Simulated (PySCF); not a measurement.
# Computed properties of CH4Cl2OSi, SMILES CO[SiH](Cl)Cl

Si(H)(Cl)2(OMe) (CH4Cl2OSi), SMILES CO[SiH](Cl)Cl. The structure is a stationary point at PBE0-D3(BJ)/def2-SVP. Other conformers were not sampled. All values are computed for the isolated molecule unless a solvent is named; none is compared with measurement here.

**Structure.** All 21 harmonic modes at PBE0-D3(BJ)/def2-SVP (PySCF) are real, so it is a minimum. With heavy atoms numbered as in [SiH:1]([Cl:2])([Cl:3])[O:4][CH3:5], the shortest bond between them is O4–C5 at 1.406 Å and the longest Si1–Cl2 at 2.059 Å.

**Vibrations.** The strongest infrared lines (harmonic, unscaled, degenerate partners summed) lie at 1230 cm⁻¹ (259 km/mol, O 45 %, C 28 %, H 25 %), 852 cm⁻¹ (213 km/mol, H 54 %, Si 32 %), 825 cm⁻¹ (183 km/mol, H 88 %, Si 10 %). The softest mode is at 43 cm⁻¹ and the zero-point energy is 34.7 kcal/mol.

**Electronic structure.** M06-2X/def2-TZVP (PySCF) places the frontier levels at -10.39 and 1.24 eV, a gap of 11.63 eV, and gives a dipole moment of 2.11 D and a mean polarisability of 61.0 bohr³. PBE/def2-TZVP (PySCF) at the same geometry gives -7.29 and -0.53 eV, so its gap is 4.87 eV narrower. An orbital gap is neither the optical nor the fundamental gap.

**Excitations.** TDA-PBE0/def2-SVPD (PySCF) has S1 at 7.80 eV (159 nm, f = 0.029, weak); the most intense of the 10 singlets computed lies at 8.58 eV (f = 0.05). T1 (TDA) is at 7.42 eV, 0.38 eV under S1. TDA-PBE/def2-SVPD (PySCF) puts S1 at 6.71 eV. No vertical singlet excitation falls in the visible range (under 3.1 eV).

**NMR.** GIAO shifts at KT2/pcSseg-1 (PySCF) (non-relativistic, atoms alike by connectivity averaged): ¹³C at 55.5 ppm against TMS; ¹H from 4.1 to 6.2 ppm against TMS; ²⁹Si at -7.0 ppm against TMS. Without spin–orbit terms, shifts of atoms bonded to Cl or Br come out too high.

**Solvation.** SMD-B3LYP/6-31G* (PySCF) gives -0.7 kcal/mol in water, -4.0 kcal/mol in acetonitrile, -3.7 kcal/mol in 1-octanol (1 M in both phases, gas-phase geometry).
